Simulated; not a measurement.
A structure relaxed at PBE0-D4/def2-TZVP, charge 0, multiplicity 1:

Cartesian coordinates in Å:
```
C -1.566 0.154 -0.084
C -0.115 0.372 0.354
Ga 0.484 -0.714 1.884
Sn 1.203 0.155 -1.321
F 0.303 1.153 -2.713
H -1.752 -0.888 -0.358
H -1.836 0.770 -0.946
H -2.264 0.396 0.723
H 0.062 1.418 0.635
H -0.447 -1.849 2.440
H 1.904 -0.449 2.506
H 1.300 -1.429 -1.957
H 2.724 0.911 -1.162
```

(1) Give its formula and SMILES.

(2) Point group (tolerance 0.08 Å, 0.16 Å for H)?

(3) Summarise the bond lengths by kind.

## Answers

(1) C2H8FGaSn, `C[CH]([GaH2])[SnH2][F]`.

(2) C1.

(3) 1 × C–C 1.531 Å; 4 × C–H 1.093 to 1.098 Å; 1 × C–Ga 1.969 Å; 1 × C–Sn 2.142 Å; 2 × Ga–H 1.570 to 1.573 Å; 1 × F–Sn 1.935 Å; 2 × H–Sn 1.706 to 1.709 Å.

Results of the Gaussian-basis code of the program.

Wall time of a run on this molecule: PBE0-D4/def2-TZVP vibrational analysis, 5.1 min. It ran on 4 threads of Intel Xeon Platinum 8375C. Shared host; development build.
